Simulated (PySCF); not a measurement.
Species: `C=CC[Si@@H](P)C([SiH3])[SiH3]`. The columns A, B, C and D hold Mulliken, IAO, Hirshfeld and ESP-fitted charges (e) of one PBE0/pcSseg-1 density (PySCF), in a shuffled order. Coordinates in Å (GFN2-xTB); the density's dipole moment is (0.17, 0.04, 0.73) D.

```json
{"atom": "C1", "x": "3.005", "y": "-0.669", "z": "-0.448", "A": "-0.335", "B": "-0.155", "C": "-0.110", "D": "-0.536"}
{"atom": "C2", "x": "2.428", "y": "0.471", "z": "-0.115", "A": "-0.125", "B": "-0.268", "C": "-0.040", "D": "-0.097"}
{"atom": "C3", "x": "1.552", "y": "0.670", "z": "1.068", "A": "-0.526", "B": "-0.469", "C": "-0.157", "D": "-0.201"}
{"atom": "Si4", "x": "-0.258", "y": "0.941", "z": "0.495", "A": "+0.730", "B": "+0.601", "C": "+0.306", "D": "+0.176"}
{"atom": "P5", "x": "-0.161", "y": "2.572", "z": "-1.054", "A": "-0.117", "B": "-0.223", "C": "-0.021", "D": "-0.419"}
{"atom": "C6", "x": "-0.980", "y": "-0.617", "z": "-0.326", "A": "-0.918", "B": "-1.097", "C": "-0.278", "D": "-0.241"}
{"atom": "Si7", "x": "-0.907", "y": "-2.155", "z": "0.793", "A": "+0.597", "B": "+0.503", "C": "+0.305", "D": "+0.277"}
{"atom": "Si8", "x": "-2.726", "y": "-0.299", "z": "-1.018", "A": "+0.595", "B": "+0.493", "C": "+0.302", "D": "+0.216"}
{"atom": "H9", "x": "3.615", "y": "-0.768", "z": "-1.330", "A": "+0.152", "B": "+0.116", "C": "+0.045", "D": "+0.199"}
{"atom": "H10", "x": "2.898", "y": "-1.554", "z": "0.160", "A": "+0.142", "B": "+0.115", "C": "+0.041", "D": "+0.218"}
{"atom": "H11", "x": "2.551", "y": "1.347", "z": "-0.744", "A": "+0.141", "B": "+0.128", "C": "+0.038", "D": "+0.180"}
{"atom": "H12", "x": "1.609", "y": "-0.188", "z": "1.735", "A": "+0.151", "B": "+0.152", "C": "+0.043", "D": "+0.114"}
{"atom": "H13", "x": "1.882", "y": "1.550", "z": "1.623", "A": "+0.158", "B": "+0.161", "C": "+0.045", "D": "+0.107"}
{"atom": "H14", "x": "-1.055", "y": "1.315", "z": "1.682", "A": "-0.122", "B": "-0.008", "C": "-0.082", "D": "-0.066"}
{"atom": "H15", "x": "0.483", "y": "3.478", "z": "-0.230", "A": "-0.004", "B": "+0.059", "C": "-0.010", "D": "+0.147"}
{"atom": "H16", "x": "-1.401", "y": "3.103", "z": "-0.758", "A": "+0.002", "B": "+0.070", "C": "-0.010", "D": "+0.137"}
{"atom": "H17", "x": "-0.342", "y": "-0.831", "z": "-1.190", "A": "+0.175", "B": "+0.217", "C": "+0.039", "D": "+0.166"}
{"atom": "H18", "x": "0.482", "y": "-2.506", "z": "1.099", "A": "-0.119", "B": "-0.081", "C": "-0.075", "D": "-0.075"}
{"atom": "H19", "x": "-1.617", "y": "-1.889", "z": "2.046", "A": "-0.118", "B": "-0.059", "C": "-0.076", "D": "-0.067"}
{"atom": "H20", "x": "-1.527", "y": "-3.294", "z": "0.113", "A": "-0.113", "B": "-0.068", "C": "-0.076", "D": "-0.081"}
{"atom": "H21", "x": "-3.646", "y": "-0.034", "z": "0.090", "A": "-0.118", "B": "-0.060", "C": "-0.077", "D": "-0.054"}
{"atom": "H22", "x": "-2.703", "y": "0.858", "z": "-1.918", "A": "-0.115", "B": "-0.064", "C": "-0.077", "D": "-0.031"}
{"atom": "H23", "x": "-3.188", "y": "-1.473", "z": "-1.761", "A": "-0.111", "B": "-0.063", "C": "-0.075", "D": "-0.069"}
```

Task: Which column most likely holds the ESP-fitted charges?

Result: D. Σ q r misses the density's dipole by 0.04 D (D), 0.81 D (C), 1.34 D (A), 2.53 D (B). Charges fitted to the outside potential are the only set here that is tied to the molecule's multipoles.

Task: And the Hirshfeld charges?

Result: C. The mean sizes are 0.101 e (C), 0.168 e (D), 0.227 e (B), 0.247 e (A), and Hirshfeld charges are commonly the smallest of these schemes.

As computed, A = IAO, B = Mulliken, C = Hirshfeld, D = ESP-fitted. Hydrogens on carbon: IAO +0.14 to +0.18, Mulliken +0.12 to +0.22, Hirshfeld +0.04 to +0.05, ESP-fitted +0.11 to +0.22 e.

The ESP scheme fits charges at the nuclei, held to the total charge, to the electrostatic potential on points at 1.4 to 2.0 times the van der Waals radii. The IAO scheme projects the occupied orbitals on a minimal set of polarised atomic orbitals and counts the electrons in each atom's part of it.

The structure is a single GFN2-xTB conformer in the gas phase; no vibrational or solvent corrections.

Conformer computed: `[CH2:1]=[CH:2][CH2:3][Si@@H:4]([PH2:5])[CH:6]([SiH3:7])[SiH3:8]`: C1–C2–C3–Si4 -110°, C2–C3–Si4–P5 -51°, C3–Si4–C6–Si7 56°, H–P5–Si4–C3 -55°, H–P5–Si4–C3 -148°.

Cost: the PBE0/pcSseg-1 NMR shielding run behind this (23 atoms in its input) needed 2.7 min on one thread of Intel Xeon at 2.5 GHz, with a peak memory of 1.1 GiB. The host was shared, so the time is rough.
